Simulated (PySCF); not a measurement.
CH, charge +1, singlet, at a GFN2-xTB geometry (a state made from the parent by changing its charge); CCSD(T)/cc-pVTZ (PySCF).

The PySCF input:
```python
from pyscf import gto, scf, cc

mol = gto.M(
    atom='''
C    -0.000000   -0.000000   -0.171462
H     0.000000    0.000000    1.028772
''',
    basis='cc-pvtz',
    charge=1,
    spin=0,
    verbose=4,
)

mf = scf.RHF(mol)
mf.kernel()

mycc = cc.CCSD(mf)
mycc.kernel()
et = mycc.ccsd_t()
print('E(CCSD(T)) = %.10f' % (mycc.e_tot + et))
```

Output, abridged:

```
PySCF version 2.14.0

[INPUT] verbose = 4
[INPUT] num. atoms = 2
[INPUT] num. electrons = 6
[INPUT] charge = 1
[INPUT] spin (= nelec alpha-beta = 2S) = 0
[INPUT] symmetry False subgroup None
[INPUT] Mole.unit = angstrom
[INPUT] Symbol           X                Y                Z      unit          X                Y                Z       unit  Magmom
[INPUT]  1 C      0.000000000000   0.000000000000  -0.171462000000 AA    0.000000000000   0.000000000000  -0.324016220770 Bohr   0.0
[INPUT]  2 H      0.000000000000   0.000000000000   1.028772000000 AA    0.000000000000   0.000000000000   1.944097324621 Bohr   0.0

nuclear repulsion = 2.64537020740956
number of shells = 15
number of NR pGTOs = 58
number of NR cGTOs = 44
basis = cc-pvtz
ecp = {}

******** <class 'pyscf.scf.hf.RHF'> ********
method = RHF
initial guess = minao
damping factor = 0
level_shift factor = 0
DIIS = <class 'pyscf.scf.diis.CDIIS'>
diis_start_cycle = 1
diis_space = 8
diis_damp = 0
SCF conv_tol = 1e-09
SCF conv_tol_grad = None
SCF max_cycles = 50
direct_scf = True
direct_scf_tol = 1e-13
Set gradient conv threshold to 3.16228e-05
Initial guess from minao.
init E= -37.8772624704948
  HOMO = -0.259068189864459  LUMO = -0.0633506887475153  gap/eV = 5.32574
cycle= 1 E= -37.802748223253  delta_E= 0.0745  |g|= 0.478  |ddm|= 0.905
  HOMO = -0.939182200376713  LUMO = -0.458181050807089  gap/eV = 13.08871
cycle= 2 E= -37.9012873594452  delta_E= -0.0985  |g|= 0.0906  |ddm|= 0.637
  HOMO = -0.867260568184304  LUMO = -0.336145003277033  gap/eV = 14.45239
cycle= 3 E= -37.9035141003823  delta_E= -0.00223  |g|= 0.0216  |ddm|= 0.0815
  HOMO = -0.864738762818541  LUMO = -0.328310922528576  gap/eV = 14.59695
cycle= 4 E= -37.9037911564175  delta_E= -0.000277  |g|= 0.00386  |ddm|= 0.0344
  HOMO = -0.865089412740741  LUMO = -0.328472538580754  gap/eV = 14.60209
cycle= 5 E= -37.9038014858941  delta_E= -1.03e-05  |g|= 0.000445  |ddm|= 0.00666
  HOMO = -0.865161979025671  LUMO = -0.328461130136053  gap/eV = 14.60437
cycle= 6 E= -37.9038015911776  delta_E= -1.05e-07  |g|= 3.19e-05  |ddm|= 0.00087
  HOMO = -0.86515935714364  LUMO = -0.328462294007332  gap/eV = 14.60427
cycle= 7 E= -37.9038015915956  delta_E= -4.18e-10  |g|= 4.53e-06  |ddm|= 5.59e-05
  HOMO = -0.865158916904247  LUMO = -0.328461686029358  gap/eV = 14.60428
Extra cycle  E= -37.9038015916051  delta_E= -9.46e-12  |g|= 1.48e-06  |ddm|= 6.45e-06
converged SCF energy = -37.9038015916051

******** <class 'pyscf.cc.ccsd.CCSD'> ********
CC2 = 0
CCSD nocc = 3, nmo = 44
max_cycle = 50
direct = 0
conv_tol = 1e-07
conv_tol_normt = 1e-05
diis_space = 6
diis_start_cycle = 0
diis_start_energy_diff = 1e+09
Init t2, MP2 energy = -37.9994187009942  E_corr(MP2) -0.095617109389062
Init E_corr(CCSD) = -0.095617109389873
cycle = 1  E_corr(CCSD) = -0.113085799288937  dE = -0.0174686899  norm(t1,t2) = 0.0494755
cycle = 2  E_corr(CCSD) = -0.119186014989252  dE = -0.0061002157  norm(t1,t2) = 0.0268564
cycle = 3  E_corr(CCSD) = -0.125388951070777  dE = -0.00620293608  norm(t1,t2) = 0.0162731
cycle = 4  E_corr(CCSD) = -0.125168955136883  dE = 0.000219995934  norm(t1,t2) = 0.00417677
cycle = 5  E_corr(CCSD) = -0.12518880787901  dE = -1.98527421e-05  norm(t1,t2) = 0.00141188
cycle = 6  E_corr(CCSD) = -0.125217407554879  dE = -2.85996759e-05  norm(t1,t2) = 0.000536855
cycle = 7  E_corr(CCSD) = -0.125193811101047  dE = 2.35964538e-05  norm(t1,t2) = 0.000121514
cycle = 8  E_corr(CCSD) = -0.125198823762507  dE = -5.01266146e-06  norm(t1,t2) = 2.3581e-05
cycle = 9  E_corr(CCSD) = -0.125198714424601  dE = 1.09337906e-07  norm(t1,t2) = 4.57724e-06
cycle = 10  E_corr(CCSD) = -0.125198287603712  dE = 4.26820889e-07  norm(t1,t2) = 1.68077e-06
cycle = 11  E_corr(CCSD) = -0.125198201999509  dE = 8.56042035e-08  norm(t1,t2) = 2.2539e-07
CCSD converged
E(CCSD) = -38.0289997936046  E_corr = -0.1251982019995087
CCSD(T) correction = -0.00250604237991133
E(CCSD(T)) = -38.0315058360
```
